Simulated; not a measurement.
Reaction (substitution at a C–N bond): `N[CH2][Al]([OH])[GaH2]` + H–F → `[OH][Al]([GaH2])[CH2]F` + NH₃

Isolated molecules relaxed with PBE0-D4/def2-TZVP; ΔE leaves out vibrations. CBS: MP2 limit from def2 TZ/QZ plus the TZ coupled-cluster correction, frozen cores. This one scheme is used for every species. Functionals use def2-TZVPP. For Ga outer-core shells are correlated without core-valence functions, which leaves a few kJ/mol of doubt a bond. Scalar relativity is left out up to krypton. Each species was taken in one conformer, which may not be the lowest.

Q: Is it downhill or uphill in electronic energy at CCSD(T)/CBS, and by how much? (Best estimate.)

A: The calculation gave: Uphill: ΔE = +1.9 kcal/mol.

Q: What do these levels give: r2SCAN-D4, B97M-V, PBE, CCSD/def2-SVP, CCSD(T)/def2-TZVPP, CCSD/CBS(def2)? (Best estimate.)

A: the program gave: r2SCAN-D4 0.0, B97M-V -1.5, PBE 0.6, CCSD/def2-SVP 0.6, CCSD(T)/def2-TZVPP 1.6, CCSD/CBS(def2) 1.2 kcal/mol.

Q: What do rigid-rotor, harmonic-oscillator terms from PBE0-D4/def2-TZVP frequencies (298.15 K, 1 bar) make of the CCSD(T)/CBS value? (An estimate is asked.)

A: The calculation gave: ΔZPE = +0.3 kcal/mol, ΔH = +2.0 kcal/mol, ΔS = 6 J/(mol·K), ΔG = +1.6 kcal/mol. Modes under 50 cm⁻¹ make the entropy rough.

Largest T1 diagnostic among the species: 0.013.

In def2-TZVPP, CCSD(T) changes the Hartree–Fock value by +5.6 kcal/mol (the triples alone add +0.7 kcal/mol) and MP2 changes it by +7.3 kcal/mol. Leaving LDA and LC-ωPBE aside and taking each functional with its dispersion term where it has one, the values, not all of them listed here, spread over 3.6 kcal/mol, from B97M-V to revPBE-D4. LDA lies +2.7 kcal/mol from PBE without D4.

Wall-clock times of runs on species here (2 to 12 atoms): revPBE-D4/def2-TZVPP single point (4 runs), 0.15 to 2.6 s each; r2SCAN-D4/def2-TZVPP single point (4 runs), 0.5 to 7 s each; CCSD(T)/def2-SVP single point (4 runs), 0.15 to 14 s each; CCSD(T)/def2-TZVPP single point (4 runs), 0.25 s to 4.3 min each. They ran on 2 to 4 threads of various AMD EPYC and Arm Neoverse processors (where recorded). Some hosts were shared, and the program was a development build.
